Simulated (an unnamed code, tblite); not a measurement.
Cost and result up the ladder for Co(GeMe3)(CO)4 (C₇H₉CoGeO₄) (22 atoms). The state is a singlet with charge 0. Geometry: r2SCAN-D4/def2-SVP.

```
atom   x (Å)   y (Å)   z (Å)
 Co1   1.091   1.354  -0.109
 Ge2  -0.448  -0.556   0.045
  C3   0.210  -2.010  -1.091
  C4  -0.541  -1.163   1.905
  C5  -2.228  -0.003  -0.558
  H6  -0.488  -2.862  -1.026
  H7   1.203  -2.348  -0.762
  H8   0.273  -1.691  -2.142
  H9   0.449  -1.477   2.267
 H10  -0.923  -0.366   2.560
 H11  -1.226  -2.025   1.969
 H12  -2.617   0.816   0.064
 H13  -2.203   0.328  -1.607
 H14  -2.918  -0.860  -0.479
 C15   2.205   2.734  -0.218
 O16   2.925   3.625  -0.288
 C17   0.621   1.257  -1.813
 O18   0.318   1.199  -2.923
 C19   2.229   0.144   0.503
 O20   2.975  -0.640   0.901
 C21  -0.075   2.044   1.030
 O22  -0.832   2.500   1.771
```

The unnamed code on 2 threads of AMD EPYC 7R13 on a shared host and a share (18 GiB) of an NVIDIA H100 80GB HBM3; xTB runs through tblite on one thread. Times are rough, summed over both states, and most runs start from the orbitals of an earlier one. No level here is sound enough to serve as a yardstick. The other state is a triplet at its own geometry.

The 6-31G sets use Cartesian d functions. The xTB rows come from tblite. B3LYP takes the VWN-RPA correlation. HSE06 is defined as in plane-wave codes, on full-range PBE exchange. Correlated methods freeze 25 core orbitals; core or outer-core shells of Co, Ge are correlated, in sets that lack core-valence functions. Single mean-field runs in def2-TZVP are fitted with def2-universal-jkfit.

Run but left out: HF/6-31G, B2PLYP/def2-TZVP (singlet: restricted singlet, unstable in another Hartree–Fock run and untested here); HF/def2-TZVP, MP2/def2-TZVP (singlet: restricted singlet, unstable towards broken spin symmetry).

Correlated methods converge slowly with the basis.

xTB has no spin-polarisation term.

```csv
level,functions,triplet − singlet (eV),remarks
HSE06-D4/def2-TZVP,488,1.89,restricted SCF unstable in HF (singlet)
ωB97X-V/def2-TZVP,488,2.03,restricted SCF unstable in HF (singlet)
r2SCAN-D4/def2-TZVP (with forces),488,2.22,restricted SCF unstable in HF (singlet)
RPA@PBE/def2-TZVP,488,2.35,restricted SCF unstable in HF (singlet)
PBE-D4/def2-TZVP (with forces),488,2.40,restricted SCF unstable in HF (singlet)
GFN2-xTB,71,2.36,–
B3LYP-D4/6-31G,175,1.90,restricted SCF unstable in HF (singlet)
PBE0-D4/def2-TZVP,488,1.90,restricted SCF unstable in HF (singlet)
GFN1-xTB,80,2.73,–
```

(1) Estimate how long each takes.

Answers

(1) B3LYP-D4/6-31G 5 s; PBE0-D4/def2-TZVP 5.1 s; PBE-D4/def2-TZVP (with forces) 5.3 s; HSE06-D4/def2-TZVP 6.4 s; r2SCAN-D4/def2-TZVP (with forces) 7.4 s; ωB97X-V/def2-TZVP 10 s; RPA@PBE/def2-TZVP 11 s. On shared hardware such times vary by a factor of up to 3.
